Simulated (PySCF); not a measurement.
**Frontier levels across methods**

C3H6BBr.
Z-matrix (Å and degrees, PBE0-D3(BJ)/def2-SVP geometry), rows numbered from 1:
```
C 
C   1  1.3334
C   2  1.4932  1  125.11
B   3  1.5603  2  119.14  1  -121.92
Br  4  1.9079  3  122.77  2   -13.43
H   1  1.0952  2  121.75  3    -0.91
H   1  1.0928  2  121.28  3   178.88
H   2  1.0966  1  118.86  3  -178.72
H   3  1.1046  2  111.85  1     5.99
H   3  1.1141  2  110.32  1   120.96
H   4  1.2059  3  121.53  2   169.29
```

Basis pcSseg-2 throughout (PySCF), one geometry. One conformer (not necessarily the lowest) at the PBE0-D3(BJ)/def2-SVP geometry, without solvent, vibrations or thermal averaging. The calculation is non-relativistic, for bromine too.

Task: How do the orbital energies, the gap and the dipole change with the method?

Result: 
```
   method                    kind  HOMO (eV)  LUMO (eV)  gap (eV)  μ (D)  SCF cycles
     BLYP                     GGA      -6.15      -2.26      3.89   1.09          13
    B97-D                     GGA      -6.25      -2.23      4.02   1.18          13
     OPBE                     GGA      -6.27      -2.29      3.99   1.16          13
      KT3                     GGA      -6.31      -2.34      3.97   1.11          13
      PBE                     GGA      -6.31      -2.43      3.88   1.11          13
      KT2                     GGA      -6.31      -2.43      3.88   1.12          13
     BP86                     GGA      -6.40      -2.50      3.91   1.14          13
      LDA                     LDA      -6.49      -2.69      3.80   1.17          13
    B97-2           global hybrid      -7.18      -1.44      5.73   1.25          11
    B3LYP           global hybrid      -7.21      -1.66      5.55   1.20          12
     PBE0           global hybrid      -7.44      -1.47      5.97   1.24          11
 mPW1PW91           global hybrid      -7.45      -1.46      5.99   1.25          11
BHandHLYP           global hybrid      -8.40      -0.39      8.01   1.33          11
CAM-B3LYP  range-separated hybrid      -8.77      -0.34      8.44   1.28          11
  wB97X-D  range-separated hybrid      -9.29       0.42      9.71   1.29          12
       HF            Hartree–Fock      -9.85       2.03     11.89   1.51          11
  LC-wPBE  range-separated hybrid     -10.18       0.81     10.99   1.35          11
```

The HOMO spans 4.03 eV, from BLYP down to LC-wPBE, and the gap runs from 3.80 eV (LDA) to 11.89 eV (HF). Over the methods BLYP (0 %), B97-D (0 %), OPBE (0 %), KT3 (0 %), PBE (0 %), KT2 (0 %), BP86 (0 %), LDA (0 %), B97-2 (21 %), B3LYP (20 %), PBE0 (25 %), mPW1PW91 (25 %), BHandHLYP (50 %), HF (100 %), a straight line through the gap against the share of exact exchange rises by 0.80 eV for each 10 % (correlation coefficient 1.000). The dipole ranges from 1.09 D (BLYP) to 1.51 D (HF). This basis has no diffuse functions.

Time and hardware: 17 timed runs behind this (inputs of 11 atoms) took 20 to 84 s of wall time each (median 39 s), on one thread of Arm Neoverse V1 or Arm Neoverse V2. For example: HF/pcSseg-2 NMR shielding, 20 s; OPBE/pcSseg-2 NMR shielding, 38 s; KT2/pcSseg-2 NMR shielding, 38 s; mPW1PW91/pcSseg-2 NMR shielding, 49 s; BHandHLYP/pcSseg-2 NMR shielding, 65 s; CAM-B3LYP/pcSseg-2 NMR shielding, 84 s. The times give a sense of scale, and aren't a controlled comparison. The hosts were shared with other jobs, which can slow a run.
